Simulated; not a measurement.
Relaxation of CH6B2S (10 atoms, charge 0, multiplicity 1), to a largest force component of 0.015 eV/Å in at most 40 steps.

Computed with RKS r2SCAN/6-31G.

```xyz
10
Properties=species:S:1:pos:R:3:forces:R:3
B -0.799 1.189 -0.180 0.31 -0.63 0.54
C -0.304 0.012 0.731 0.03 0.13 -0.15
B 1.075 -0.451 0.110 -0.78 0.75 0.95
S 1.161 -1.641 -1.193 1.33 -0.68 -0.91
H -1.483 0.968 -1.105 -0.43 -0.13 -0.58
H -0.450 2.284 0.033 0.22 0.71 0.09
H -0.142 0.345 1.755 0.19 0.20 0.27
H -1.019 -0.812 0.738 -0.17 -0.26 -0.14
H 2.100 -0.011 0.459 0.52 0.22 0.14
H -0.139 -1.881 -1.349 -1.21 -0.31 -0.21
```

Where does it end, and by what steps?

The run converged. Limits of this set-up: no polarisation functions. After 16 steps the energy has fallen by 0.120 eV; H10 moved furthest, 0.34 Å.

```tsv
step	energy less start (eV)	largest force component (eV/Å)	accepted
0	0.0000	1.327	yes
1	-0.0959	0.549	yes
2	-0.1055	0.301	yes
3	-0.1157	0.098	yes
4	-0.1169	0.086	yes
5	-0.1178	0.038	yes
6	-0.1182	0.026	yes
7	-0.1186	0.038	yes
8	-0.1187	0.042	yes
9	-0.1189	0.034	yes
10	-0.1191	0.022	yes
11	-0.1195	0.030	yes
12	-0.1198	0.022	yes
13	-0.1199	0.024	yes
14	-0.1200	0.020	yes
15	-0.1199	0.027	no
16	-0.1200	0.007	yes
```

```xyz
10
Properties=species:S:1:pos:R:3
B -0.792 1.257 -0.121
C -0.364 -0.016 0.682
B 1.028 -0.412 0.077
S 1.271 -1.737 -1.160
H -1.620 1.184 -0.986
H -0.264 2.312 0.088
H -0.171 0.268 1.730
H -1.099 -0.828 0.624
H 2.037 0.164 0.349
H -0.026 -2.191 -1.283
```

Whether the end is a true minimum wasn't checked by a vibrational analysis.

The run took 70 s on 1 CPU thread of a shared host.
